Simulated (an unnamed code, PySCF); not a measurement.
Pulling on the H–H spacing in H4 chain (multiplicity 1 held). Energies count from the point at 0.900 Å.
Geometry at that point (charge 0, multiplicity 1):
| atom | x (Å) | y (Å) | z (Å) |
|---|---|---|---|
| H | 0.0000 | 0.0000 | 0.0000 |
| H | 0.0000 | 0.0000 | 0.9000 |
| H | 0.0000 | 0.0000 | 1.8000 |
| H | 0.0000 | 0.0000 | 2.7000 |

```
level                                  energy at R = 3.600 Å (kJ/mol)  minus FCI/cc-pVTZ  cost
-------------------------------------  ------------------------------  -----------------  ----
R-HF/6-31G*                                                    1591.3              860.6     -
U-HF/cc-pVTZ                                                    485.6             -245.1     -
R-PBE/cc-pVTZ                                                  1111.6              380.9    ×1
U-PBE/cc-pVTZ                                                   738.8                8.1     -
R-BP86/6-31G*                                                  1123.8              393.1     -
R-r2SCAN/cc-pVTZ                                               1186.6              455.8    ×3
U-r2SCAN/cc-pVTZ                                                747.2               16.5     -
R-B3LYP/cc-pVTZ                                                1200.7              470.0    ×1
U-B3LYP/cc-pVTZ                                                 761.6               30.9     -
U-MP2/cc-pVTZ                                                   681.0              -49.7     -
R-SCS-MP2/cc-pVTZ                                               906.8              176.1     -
U-SCS-MP2/cc-pVTZ                                               710.1              -20.7     -
R-CCSD/cc-pVTZ                                                  689.2              -41.5     -
R-CCSD(T)/cc-pVTZ                                               676.9              -53.8    ×4
U-CCSD(T)/cc-pVTZ                                               730.3               -0.4     -
CASSCF(4,4)/cc-pVTZ                                             609.3             -121.4     -
SC-NEVPT2 on CASSCF(4,4)/cc-pVTZ                                698.1              -32.7     -
FIC-NEVPT4(SD) on CASSCF(4,4)/cc-pVTZ                           725.7               -5.0     -
FIC-MRCISD on CASSCF(4,4)/cc-pVTZ                               728.2               -2.5     -
FCI/cc-pVTZ                                                     730.7                0.0     -
```

Full CI is exact for the correlated electrons in its own basis alone. At 3.600 Å R-CCSD and R-CCSD(T) lie 41.5 and 53.8 kJ/mol below it: this is a failure of coupled cluster on a closed-shell reference once the bonds are broken, not the true energy of the stretched chain.

The rows run from 485.6 (U-HF/cc-pVTZ) to 1591.3 kJ/mol (R-HF/6-31G*). The 3 U-functionals in cc-pVTZ without D3 or D4 span 22.8, from U-PBE to U-B3LYP.

R- and RO- levels are restricted; in cc, def2 and unpolarised 6-31G sets they are followed outwards from rest. Unrestricted levels (U-) break spin symmetry where that is lower. Active spaces are followed from rest. Full CI gives the lowest state of the spin. Levels need not reach the same state.

Rows in 6-31G* carry no dispersion term and start afresh at each structure (6-31G* with six Cartesian d functions).

Doubts at one or more of the structures used: a restricted determinant that unrestricted orbitals would lower (R-HF/6-31G*, R-PBE/cc-pVTZ, R-BP86/6-31G*, R-r2SCAN/cc-pVTZ, R-B3LYP/cc-pVTZ, R-SCS-MP2/cc-pVTZ, R-CCSD/cc-pVTZ, R-CCSD(T)/cc-pVTZ); a spin-contaminated determinant (U-HF/cc-pVTZ, U-PBE/cc-pVTZ, U-r2SCAN/cc-pVTZ, U-B3LYP/cc-pVTZ, U-MP2/cc-pVTZ, U-SCS-MP2/cc-pVTZ, U-CCSD(T)/cc-pVTZ); other coupled-cluster roots lie near (R-CCSD/cc-pVTZ, R-CCSD(T)/cc-pVTZ); T1 above 0.05 (R-CCSD/cc-pVTZ, R-CCSD(T)/cc-pVTZ).

Codes used: unnamed code (Gaussian orbitals); PySCF for 6-31G* rows. Values without a source in brackets are computed.

Costs are rough ratios of core time to R-PBE/cc-pVTZ (about 0.3 s over the structures, on one shared machine); a dash marks a level with no comparable run of its own.

The unnamed code is a first-principles code.
